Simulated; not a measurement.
Consider the substitution at a C–C bond: `O=C(O)[CH2][GeH3]` + `[SiH3]S` → `[SiH3]S[CH2][GeH3]` + `O=CO`.

Computed with an electronic-structure code on PBE0-D4/def2-TZVP structures; ΔE is electronic, products minus reactants. CCSD(T)/CBS adds triple-zeta CCSD(T) − MP2 to the extrapolated MP2 energy (def2 sets, frozen cores). This one scheme is used for every species. Functionals use def2-TZVPP. B3LYP here is the variant with VWN-RPA as its local correlation; programs differ in this. For Ge outer-core shells are correlated without core-valence functions, which leaves a few kJ/mol of doubt a bond. Scalar relativity is left out up to krypton. Each species was taken in one conformer, which may not be the lowest.

| level | ΔE (kcal/mol) | difference from CCSD(T)/CBS |
| --- | --- | --- |
| PBE-D4 | 10.3 | -0.6 |
| r2SCAN-D4 | 12.1 | 1.2 |
| B3LYP-D4 | 10.9 | 0.0 |
| ωB97X-V | 11.9 | 1.0 |
| ωB97M-V | 11.8 | 0.9 |
| B2PLYP | 11.3 | 0.4 |
| r2SCAN | 12.3 | 1.4 |
| B3LYP | 11.8 | 0.9 |
| HF/def2-TZVPP | 13.5 | 2.6 |
| MP2/def2-TZVPP | 10.8 | -0.1 |
| SCS-MP2/def2-TZVPP | 10.8 | -0.1 |
| CCSD/def2-TZVPP | 12.1 | 1.2 |
| CCSD(T)/def2-TZVPP | 11.5 | 0.6 |
| HF/def2-QZVPP | 13.4 | 2.5 |
| MP2/def2-QZVPP | 10.4 | -0.5 |
| CCSD/CBS(def2) | 11.5 | 0.6 |
| CCSD(T)/CBS | 10.9 | 0 |

Largest T1 diagnostic among the species: 0.016.

From PBE to PBE0 (25 % exact exchange), in def2-TZVPP and without D4, ΔE moves by +1.0 kcal/mol. The D4 term adds −1.0 kcal/mol with B3LYP and −0.5 kcal/mol with PBE0; it sums over pairs of atoms, weighted by their polarisabilities, and B3LYP, whose exchange is more repulsive, gets the larger term. In def2-TZVPP, CCSD(T) changes the Hartree–Fock value by −1.9 kcal/mol (the triples alone add −0.5 kcal/mol) and MP2 changes it by −2.7 kcal/mol.

CCSD(T)/CBS has its own doubt, a few kJ/mol and more with outer-core shells, so smaller differences from it don't rank the levels.

Wall-clock times of runs on species here (5 to 12 atoms): PBE-D4/def2-TZVPP single point (4 runs), 1.4 to 2.8 s each on 2 to 4 threads; B97M-V/def2-TZVPP single point (3 runs), 3.7 to 13 s each on 2 to 4 threads; PBE0-D4/def2-TZVP relaxation (4 runs), 7.5 to 52 s each on 2 to 4 threads; CCSD(T)/def2-QZVPP single point, 8 min on 2 threads. They ran on AMD EPYC or Arm Neoverse V2 (where recorded). Some hosts were shared, so the times are rough. The program was a development build.
